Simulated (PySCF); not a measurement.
# At²⁺: ionisation energy

At²⁺ [Xe] 4f14 5d10 6s2 6p3 (4S) → At³⁺ [Xe] 4f14 5d10 6s2 6p2 (3P), as a difference of total energies. Calculation: PySCF 2.14, in aug-cc-pVTZ-PP with one added diffuse shell each of d, f type with ECP60MDF (6s5p5d3f, 67 functions); scalar relativity through the core potential. Correlated levels: valence: 5s2 5p6 5d10 frozen. The calculations carry no spin-orbit coupling.

| method | ionisation energy (eV) | difference from reference (eV) |
| --- | --- | --- |
| UHF | 28.232 | +1.652 |
| MP2 (valence) | 28.591 | +2.011 |
| SCS-MP2 (valence) | 28.483 | +1.903 |
| CCSD (valence) | 28.600 | +2.020 |
| CCSD(T) (valence) | 28.616 | +2.036 |

Reference: 26.58 ± 0.05 eV (semi-empirical (NIST evaluation); NIST Atomic Spectra Database, ionization energies).

Spin-orbit coupling is strong in these open shells (close to jj coupling). The scalar numbers leave it out and a first-order estimate fails, so it can dominate the gap to the real levels.

Errors of the correlated levels include the incompleteness of this basis and the frozen core.
